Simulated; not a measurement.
Results of a calculation; reference values are marked as such.
Mt0.375+, configuration [He] 2s(up 1, down 0.625) 2p6 3s2 3p6 3d10 4s2 4p6 4d10 4f14 5s2 5p6 5d10 5f14 6s2 6p6 6d7 7s2 (fractional occupations, a model configuration). Level of theory: non-relativistic Kohn-Sham, TPSS, spin-polarised, spherical densities, point nucleus; open shells are filled with parallel spins first (spin-orbit coupling, left out, can overturn this in heavy ions); meta-GGA in the generalised Kohn-Sham scheme; relativity is left out, which matters for an element this heavy (a radial shooting solver on a logarithmic mesh with Libxc functionals).

Radial electron density D(r) = 4 pi r^2 rho(r):

```
   r/bohr * D(r) (the largest magnitude, 212, reaches the edge; | marks zero)
 0.001028 |  *
 0.001206 |  *
 0.001416 |   *
 0.001661 |     *
 0.001949 |      *
 0.002288 |         *
 0.002685 |           *
  0.00315 |              *
 0.003697 |                 *
 0.004339 |                     *
 0.005091 |                         *
 0.005975 |                             *
 0.007011 |                                *
 0.008228 |                                  *
 0.009656 |                                   *
  0.01133 |                                    *
   0.0133 |                                   *
   0.0156 |                                  *
  0.01831 |                                  *
  0.02149 |                                   *
  0.02522 |                                       *
  0.02959 |                                            *
  0.03473 |                                                 *
  0.04075 |                                                    *
  0.04782 |                                                   *
  0.05612 |                                                *
  0.06586 |                                              *
  0.07791 |                                               *
  0.09143 |                                                    *
   0.1073 |                                                      *
   0.1259 |                                                  *
   0.1478 |                                           *
   0.1734 |                                       *
   0.2035 |                                         *
   0.2388 |                                           *
   0.2802 |                                     *
   0.3288 |                         *
   0.3859 |                 *
   0.4528 |                *
   0.5314 |                  *
   0.6236 |                 *
   0.7318 |            *
   0.8588 |        *
    1.008 |     *
    1.183 |    *
    1.388 |   *
    1.629 |  *
    1.911 | *
    2.243 |*
    2.632 |*
    3.089 *
    3.625 *
    4.254 *
    4.992 *
    5.858 *
    6.874 *
    8.067 *
    9.467 *
    11.11 *
```

D(r) has 5 maxima, at r = 0.0106, 0.0424, 0.106, 0.233, 0.549 bohr, and minima at 0.0172, 0.0669, 0.178, 0.425 bohr, inside which lie 1.84, 10.86, 31.47, 61.43 electrons.

Timing: the run behind this took 0.22 s of wall time on one thread (processor not recorded).
